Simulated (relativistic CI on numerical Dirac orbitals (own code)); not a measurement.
# One change at a time: Cf71+

Base calculation: Dirac-Coulomb-Breit CI, orbitals from a KLI potential per configuration, a model potential for QED, unscaled Slater integrals.

Configurations in the expansion (outside the closed core [Ne]): 3s²3p⁶3d⁹, 3s²3p⁵3d¹⁰, 3s3p⁶3d¹⁰, 3s²3p⁶3d⁸4s, 3s²3p⁶3d⁸4p, 3s²3p⁴3d¹⁰4s, 3s²3p⁶3d⁸4d, 3s²3p⁵3d⁹4s, 3s²3p⁶3d⁸4f, 3s²3p⁴3d¹⁰4p, 3s²3p⁴3d¹⁰4d, 3s²3p⁵3d⁹4p, 3s²3p⁶3d⁷4s², 3s3p⁵3d¹⁰4s, 3s²3p⁶3d⁷4s4p, 3s²3p⁵3d⁹4d. Levels of other configurations are missing.

Variants: (1) QED terms removed. Shifts of the energy above 3s²3p⁶3d⁹ ²D5/2, in eV, for the lowest level and the first level of each name with at least 55 % of one term (blank where a level changes its place among those of its configuration and J or its character, or is not in the variant):

| Level | Base | Δ(1) |
| --- | --- | --- |
| 3s²3p⁶3d⁹ ²D5/2 | 0.00 | 0.00 |
| 3s²3p⁶3d⁹ ²D3/2 | 255.48 | -0.56 |
| 3s²3p⁵3d¹⁰ ²P°3/2 | 818.83 | +2.53 |
| 3s²3p⁵3d¹⁰ ²P°1/2 | 2119.35 | +2.42 |
| 3s3p⁶3d¹⁰ ²S1/2 | 2505.91 | +13.82 |
| 3s²3p⁶3d⁸4s ⁴F9/2 | 3146.18 | -5.13 |
| 3s²3p⁶3d⁸4s ²F7/2 | 3150.92 | -5.13 |
| 3s²3p⁶3d⁸4s ²S1/2 | 3192.62 | -5.13 |
| 3s²3p⁶3d⁸4p ²P°1/2 | 3351.78 | -0.98 |
| 3s²3p⁶3d⁸4s ⁴F7/2 | 3401.22 | -5.69 |
| 3s²3p⁶3d⁸4s ⁴F5/2 | 3402.66 | -5.69 |
| 3s²3p⁶3d⁸4s ²G9/2 | 3421.30 | -5.69 |
| 3s²3p⁶3d⁸4s ²G7/2 | 3422.68 | -5.69 |
| 3s²3p⁶3d⁸4s ²P1/2 | 3427.05 | -5.69 |
| 3s²3p⁶3d⁸4p ²H°9/2 | 3580.46 | -1.54 |
| 3s²3p⁶3d⁸4s ⁴F3/2 | 3664.93 | -6.24 |
| 3s²3p⁶3d⁸4p ⁴G°11/2 | 3777.10 | -1.06 |
| 3s²3p⁶3d⁸4p ⁴F°9/2 | 3781.62 | -1.07 |
| 3s²3p⁵3d⁹4s ⁴F°9/2 | 3936.50 | -2.65 |
| 3s²3p⁵3d⁹4s ²F°7/2 | 3943.58 | -2.65 |
| 3s²3p⁵3d⁹4s ⁴D°7/2 | 3976.69 | -2.64 |
| 3s²3p⁵3d⁹4s ²P°1/2 | 3994.72 | -2.63 |

At this charge energies of transitions that change n are usually good to better than 1 %, and those within a shell (Δn = 0) to a few per cent.

Ionisation energy from the two ground configurations alone: base 8901.98 eV. The NIST ASD value (theoretical) is 8900 eV.

LS names give the leading component of a level, which can be under half, so a name can repeat, a term be missing and a line seem to break the LS rules.

Run times: of two timed runs behind this, the shorter took 0.4 s of wall time and the longer 0.49 s, on one thread (processor not recorded).
